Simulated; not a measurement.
Two isomers of CH7GaSSi: A = `[SiH3]C[S][GaH2]`, B = `[SiH3][CH2][GaH][SH]`.

Isolated molecules relaxed with PBE0-D4/def2-TZVP; ΔE leaves out vibrations. CCSD(T)/CBS adds triple-zeta CCSD(T) − MP2 to the extrapolated MP2 energy (def2 sets, frozen cores). DFT in def2-TZVPP. B3LYP here is the variant with VWN-RPA as its local correlation; programs differ in this. For Ga outer-core shells are correlated without core-valence functions, which leaves a few kJ/mol of doubt a bond. Scalar relativity is left out up to krypton. Each species was taken in one conformer, which may not be the lowest.

A:

```xyz
11

Si   -0.158    0.401    1.588
C    -0.525    1.018   -0.147
S    -1.193   -0.348   -1.157
Ga    0.611   -1.438   -1.756
H    -1.395   -0.152    2.192
H     0.362    1.500    2.450
H     0.867   -0.674    1.503
H    -1.292    1.796   -0.128
H     0.362    1.446   -0.616
H     0.377   -2.739   -2.582
H     1.983   -0.811   -1.348
```

B:

Z-matrix (Å, degrees):
```
Si
C 1 1.868
H 1 1.488 2 109.9
H 1 1.489 2 112.0 3 120.4
H 1 1.489 2 110.5 3 -119.0
Ga 2 1.963 1 113.1 3 63.3
H 2 1.095 1 108.4 3 -56.5
H 2 1.093 1 110.0 3 -174.4
S 6 2.205 2 118.1 1 -66.5
H 6 1.561 2 126.5 1 112.7
H 9 1.343 6 94.8 2 1.3
```

Question: Which isomer does CCSD(T)/CBS put lower? Give the gap. (Estimate.)

Answer: the program gave: B, by 68.6 kJ/mol.

Question: Give E(B) − E(A) in kJ/mol with B3LYP, HF/def2-TZVPP, CCSD/def2-TZVPP, B3LYP-D4, PBE-D4, MP2/def2-TZVPP, B2PLYP. (An estimate is asked.)

Answer: the program gave: B3LYP -63.9, HF/def2-TZVPP -66.5, CCSD/def2-TZVPP -70.8, B3LYP-D4 -60.7, PBE-D4 -59.5, MP2/def2-TZVPP -71.4, B2PLYP -66.1. None reverses the order clearly.

Largest T1 diagnostic: 0.013.

In def2-TZVPP, CCSD(T) changes the Hartree–Fock value by −3.2 kJ/mol (the triples alone add +1.1 kJ/mol) and MP2 changes it by −4.9 kJ/mol. From PBE to PBE0 (25 % exact exchange), in def2-TZVPP and without D4, E(B) − E(A) moves by −3.2 kJ/mol.

Wall-clock times of runs on species here (11 atoms): PBE-D4/def2-TZVPP single point (2 runs), 2.6 to 4.1 s each on 2 to 4 threads; PBE0-D4/def2-TZVPP single point (2 runs), 3.6 to 6 s each on 2 to 4 threads; PBE0-D4/def2-TZVP relaxation (2 runs), 29 to 39 s each on 2 to 4 threads, plus one NVIDIA H100 GPU for one of the runs; CCSD(T)/def2-TZVPP single point (2 runs), 38 s to 2.6 min each on 2 to 4 threads, plus one NVIDIA H100 GPU for one of the runs. They ran on AMD EPYC 7R13 or Arm Neoverse V2. The hosts and some GPUs were shared, so the times are rough. The program was a development build.
